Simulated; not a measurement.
Reactions of C2H8BFSi (`B[SiH](F)CC`).

Program: an electronic-structure code. Geometries: PBE0-D4/def2-TZVP. ΔE: electronic, gas phase. CBS: MP2 limit from def2 TZ/QZ plus the TZ coupled-cluster correction, frozen cores. This one scheme is used for every species. DFT in def2-TZVPP. Elements past krypton have def2 core potentials. For Br, Sb outer-core shells are correlated without core-valence functions, which leaves a few kJ/mol of doubt a bond. Scalar relativity is left out up to krypton. One conformer a species, not always the lowest. Close contacts that the SMILES don't draw, and that count in the energies: Br···B 2.66 Å in `B[SiH](F)Br`; O···B 1.76 Å in `BC(C)CO`.

```
                                                           reaction  PBE0-D4 (kJ/mol)  B2PLYP (kJ/mol)  CCSD(T)/CBS(def2) (kJ/mol)
                        `B[SiH](F)CC` + NH₃ → `B[SiH](N)F` + ethane               -69              -78                         -72
    `B[SiH](F)CC` + `CB(C)C[SiH3]` → `BB(C)C[SiH3]` + `CC[SiH](C)F`               -14              -15                         -14
                       `B[SiH](F)CC` + `OBF` → `BOBF` + `CC[SiH2]F`              -133             -148                        -142
              `B[SiH](F)CC` + `F[Si]Br` → `B[SiH](F)Br` + `CC[Si]F`                47               54                          50
`B[SiH](F)CC` + `F[SiH2]B[SiH3]` → `BB[SiH2]F` + `CC[SiH](F)[SiH3]`               -55              -49                         -45
  `B[SiH](F)CC` + `[CH3][SbH][OH]` → `CC[O][SbH][CH3]` + `B[SiH2]F`                78               75                          77
    `B[SiH](F)CC` + `C[Si](C)(C)F` → `B[Si](C)(C)F` + `CC[SiH](C)F`                 3                3                           3
        `B[SiH](F)CC` + `C[SiH2]BCl` → `B[SiH](F)BCl` + `CC[SiH2]C`                 2                3                           4
                         `B[SiH](F)CC` + `BN` → `BNCC` + `B[SiH2]F`                60               57                          59
              `B[SiH](F)CC` + `CC(C)CO` → `CC[SiH](C)F` + `BC(C)CO`               -79              -74                         -73
```

Largest T1 diagnostic: 0.014, for `B[SiH](F)BCl`.

Wall times of runs on species here (3 to 16 atoms): PBE0-D4/def2-TZVPP single point (28 runs), 0.46 to 4.7 s each on 2 to 4 threads, plus one NVIDIA H100 GPU for one of the runs; PBE0-D4/def2-TZVP vibrational analysis (22 runs), 7.5 s to 4.9 min each on 2 to 4 threads, plus one NVIDIA H100 GPU for one of the runs. They ran on various AMD EPYC, Arm Neoverse and Intel Xeon processors (where recorded). Some hosts and some GPUs were shared, and the program was a development build.
